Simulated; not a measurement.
Reactions of CH8OSSi2 (`[SiH3]OC[SiH2]S`).

Computed with an electronic-structure code on PBE0-D4/def2-TZVP structures; ΔE is electronic, products minus reactants. CCSD(T)/CBS is the MP2 limit (def2-TZVPP, def2-QZVPP) plus CCSD(T) − MP2 in def2-TZVPP, frozen cores. This one scheme is used for every species. DFT in def2-TZVPP. Elements past krypton have def2 core potentials. For Hf outer-core shells are correlated without core-valence functions, which leaves a few kJ/mol of doubt a bond. One conformer a species, not always the lowest. Close contacts that the SMILES don't draw, and that count in the energies: Cl···B 2.14 Å in `S[SiH2]BCCl`.

```
                                                                                        reaction  PBE0-D4 (kJ/mol)
                                   `[SiH3]OC[SiH2]S` + `NC1=CC1` → `S[SiH2]C1=CC1` + `NCO[SiH3]`               -22
                                         `[SiH3]OC[SiH2]S` + `OPS` → `OP([SiH3])S` + `OC[SiH2]S`                63
                                   `[SiH3]OC[SiH2]S` + `C=NBCCl` → `S[SiH2]BCCl` + `C=NCO[SiH3]`               130
                                             `[SiH3]OC[SiH2]S` + `BF` → `FB[SiH2]S` + `CO[SiH3]`                11
`[SiH3]OC[SiH2]S` + `C[O][Hf]([NH2])([OH])[OH]` → `C[O][Hf]([NH2])([OH])[O][SiH3]` + `OC[SiH2]S`               -30
                             `[SiH3]OC[SiH2]S` + `C[SiH](O)F` → `O[SiH](F)[SiH2]S` + `CCO[SiH3]`                27
                                           `[SiH3]OC[SiH2]S` + `OCS` → `O[SiH2]S` + `[SiH3]OCCS`              -167
                                     `[SiH3]OC[SiH2]S` + `O=COCS` → `O=COC[SiH2]S` + `[SiH3]OCS`                 1
                                             `[SiH3]OC[SiH2]S` + `BO` → `BOCO[SiH3]` + `[SiH3]S`                42
                                           `[SiH3]OC[SiH2]S` + `OCS` → `OCS[SiH2]S` + `CO[SiH3]`               -91
```

Task: Give the CCSD(T)/CBS values in the same order. (Estimate.)

Result: the program gave: -36, 78, 133, 18, -31, 37, -179, 2, 42, -86 kJ/mol.

Largest T1 diagnostic: 0.015, for `O=COCS`.

Wall-clock times of runs on species here (4 to 16 atoms): PBE0-D4/def2-TZVPP single point (28 runs), 0.3 to 6 s each on 2 to 4 threads, plus one NVIDIA H100 GPU for 3 of the runs; CCSD(T)/def2-QZVPP single point (2 runs), 4.8 to 37 s each on 2 threads; PBE0-D4/def2-TZVP relaxation (28 runs), 1.9 s to 2.1 min each on 2 to 4 threads, plus one NVIDIA H100 GPU for 3 of the runs; PBE0-D4/def2-TZVP vibrational analysis (21 runs), 2.1 s to 4.9 min each on 2 to 4 threads, plus one NVIDIA H100 GPU for 2 of the runs. They ran on various AMD EPYC, Arm Neoverse and Intel Xeon processors (where recorded). Some hosts and some GPUs were shared with other jobs. The program was a development build.
